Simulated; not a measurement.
Results of a calculation; reference values are marked as such.
Isoelectronic series with 32 electrons, each ion in its NIST ground configuration. Level of theory: scalar-relativistic Kohn-Sham, SCAN, spin-unpolarised, spherical densities, finite nucleus; meta-GGA in the generalised Kohn-Sham scheme; Fermi nuclear charge, rms radius of each element as measured or else 0.836 A^(1/3) + 0.57 fm (a radial shooting solver on a logarithmic mesh with Libxc functionals). Total energies (hartree) and orbital eigenvalues (hartree):

ion        configuration  E (hartree)         4p         4s
Ge     [Ar] 3d10 4s2 4p2  -2099.35292   -0.14524   -0.44682
Rb5+   [Ar] 3d10 4s2 4p2  -2974.77647   -2.76390   -3.47468
Mo10+  [Ar] 3d10 4s2 4p2  -4018.75388   -7.22801   -8.36476
Ag15+  [Ar] 3d10 4s2 4p2  -5234.26796  -13.37899  -14.99032
Te20+  [Ar] 3d10 4s2 4p2  -6625.49707  -21.18964  -23.34904
La25+  [Ar] 3d10 4s2 4p2   -8197.5924  -30.66207  -33.47047
Sm30+  [Ar] 3d10 4s2 4p2   -9956.6711  -41.81033  -45.40215
Ho35+  [Ar] 3d10 4s2 4p2  -11910.0429  -54.65595  -59.20716
Hf40+  [Ar] 3d10 4s2 4p2  -14066.2729  -69.22615  -74.96403
Ir45+  [Ar] 3d10 4s2 4p2  -16435.6326  -85.55302  -92.76946
Pb50+  [Ar] 3d10 4s2 4p2  -19030.1705  -103.6734  -112.7406
Fr55+  [Ar] 3d10 4s2 4p2  -21864.2022  -123.6287  -135.0194
U60+   [Ar] 3d10 4s2 4p2  -24955.4050  -145.4653  -159.7818
Bk65+  [Ar] 3d10 4s2 4p2  -28326.4670  -169.2339  -187.2516
No70+  [Ar] 3d10 4s2 4p2  -32002.4999  -194.9912  -217.6909
Bh75+  [Ar] 3d10 4s2 4p2  -36017.6019  -222.7990  -251.4440

Run times: 16 timed runs behind this took 0.11 to 0.16 s of wall time each (median 0.12 s), on one thread (processor not recorded).
